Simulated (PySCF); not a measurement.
Order these species by their calculated properties.

All species are isolated and taken at one optimised geometry, non-relativistic unless stated; the electronic structure was computed with PySCF and density fitting.

Dipoles, sizes and rotational constants follow the conformer. The torsions of the flexible species, by atom-mapped SMILES:
- `[CH:1]#[C:2]/[CH:3]=[CH:4]/[CH2:5][OH:6]`: C3–C4–C5–O6 -127°, H–O6–C5–C4 -53°
- `[CH3:1][CH2:2][C@@:3]1([F:4])[CH2:5][O:6][S@@:7](=[O:8])[O:9]1`: C1–C2–C3–F4 -62°
- `[CH2:1][C@H:2]([SiH2:3][OH:4])[C:5](=[O:6])[OH:7]`: C1–C2–Si3–O4 -68°, C1–C2–C5–O6 35°, H–O4–Si3–C2 -19°, H–O7–C5–C2 -176°
- `[CH:1]#[C:2]/[CH:3]=[CH:4]/[O:5][CH3:6]`: C3–C4–O5–C6 0°
- `[O:1]=[S:2](=[O:3])([CH2:4][F:5])[O:6][CH:7]1[CH2:8][CH2:9]1`: O1–S2–C4–F5 -159°, O1–S2–O6–C7 37°, S2–O6–C7–C8 173°
- `[F:1][C:2]([F:3])=[C:4]([F:5])[C@H:6]1[CH:7][S:8][CH2:9]1`: C2–C4–C6–C7 112°
- `[O:1]=[CH:2][C:3]1=[CH:4][CH2:5][CH2:6]1`: O1–C2–C3–C4 180°

(1) Rank by smallest rotational constant, highest first (GFN2-xTB).
A. `C#C/C=C/OC`
B. `C1CCC(=O)C=1`
C. `O=S(=O)(CF)OC1CC1`
D. `C(=C([C@H]1[CH]SC1)F)(F)F` [radical]
E. `[CH2][C@H]([SiH2]O)C(=O)O` [radical]
F. `[C@]1(CC)(O[S@@](OC1)=O)F`
G. `C(/CO)=C\C#C`
H. `[C@H]1(C)[C@](F)(O[S@@](=O)O1)C`

(2) Rank by electronic spatial extent ⟨r²⟩ about the centre of nuclear charge, highest first (PBE0/def2-SVPD at GFN2-xTB geometries).
A. `CC[C@@]1(F)CO[S@@](=O)O1`
B. `C[C@@H]1O[S@](=O)O[C@@]1(C)F`
C. `O=S(=O)(CF)OC1CC1`
D. `O=CC1=CCC1`

(3) By how much do the two ends of that ranking differ?

## Answers

(1) B (2.525 GHz), E (1.630 GHz), A (1.500 GHz), G (1.337 GHz), H (1.094 GHz), C (0.938 GHz), F (0.883 GHz), D (0.682 GHz).

(2) A (1384 bohr²), C (1307 bohr²), B (1193 bohr²), D (586 bohr²).

(3) By 798 bohr², between `CC[C@@]1(F)CO[S@@](=O)O1` and `O=CC1=CCC1`.

Time and hardware: 9 timed runs behind this (inputs of 12 to 16 atoms) needed 18 s to 1.9 min of wall time each (median 62 s), on one thread of Arm Neoverse V1 or Arm Neoverse V2 (where recorded). Some hosts were shared, so the times are rough.
